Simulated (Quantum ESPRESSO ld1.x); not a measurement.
All-electron atom: Rn62+ in [Ar] 3d6. All-electron calculation, scalar-relativistic Kohn-Sham, LDA (Slater exchange, Perdew-Wang correlation), spin-polarised, spherical densities, point nucleus; open shells are filled with parallel spins first. Program: ld1.x of Quantum ESPRESSO 7.5.

Normalised radial functions P(r) = r R(r), r in bohr:

```
   r/bohr * 2p down, o 3s up, + 3d up (the largest magnitude, 3.98, reaches the edge; | marks zero, & curves that meet)
0.0005836                             & o
0.0008037                             &  o
 0.001116                             &   o
 0.001536                             &   o
 0.002133                             +*   o
 0.002937                             +*    o
 0.004077                             + *    o
 0.005615                             +  *   o
 0.007732                             +    * o
  0.01073                             +     o *
  0.01478                             |+o          *
  0.02052                          o  |+                *
  0.02826                     o       |  +                   *
  0.03923                  o          |     +                    *
  0.05402                    o        |         +                *
   0.0744                             o              +     *
   0.1033                             |           *o    +
   0.1422                             |    *            +o
   0.1974                             |*          +  o
   0.2719                             *     &
   0.3774                             *&
   0.5198                             &
```

2p down: eigenvalue -19440.1 eV, 0 radial nodes, <r> = 0.0577 bohr, 90 % of the charge inside 0.0941 bohr. 3s up: eigenvalue -8254.3 eV, 2 radial nodes at r = 0.0176, 0.0749 bohr, <r> = 0.157 bohr, 90 % of the charge inside 0.230 bohr. 3d up: eigenvalue -6808.2 eV, 0 radial nodes, <r> = 0.142 bohr, 90 % of the charge inside 0.217 bohr.

Cost: the calculation behind this took 0.63 s (wall time) on one thread (processor not recorded).
